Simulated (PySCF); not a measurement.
C2H4ClGaO, SMILES [Cl][Ga]([CH]=C)[OH]. Heavy atoms are numbered as in [Ga:1]([Cl:2])([CH:3]=[CH2:4])[OH:8]. Hydrogens are named by the atom that carries them.

Geometry optimised at B3LYP-D3(BJ)/def2-SVP. The structure was generated by enumeration; whether it is a known compound was not checked. One conformer was computed; it need not be the lowest.

Method: r2SCAN/def2-TZVP (PySCF).

ESP charges are fitted to the potential on shells at 1.4 to 2.0 van der Waals radii. Atomic charges (e), one atom of each kind:

```tsv
atom	IAO	ESP fit	meta-Löwdin
Ga1	0.92	0.66	0.78
Cl2	-0.33	-0.31	-0.31
C3 (CH)	-0.44	-0.25	-0.32
C4 (CH2)	-0.25	-0.30	-0.19
H on C3	0.17	0.13	0.14
H on C4	0.16	0.17	0.13
O8 (OH)	-0.75	-0.66	-0.70
H on O8	0.36	0.37	0.35
```
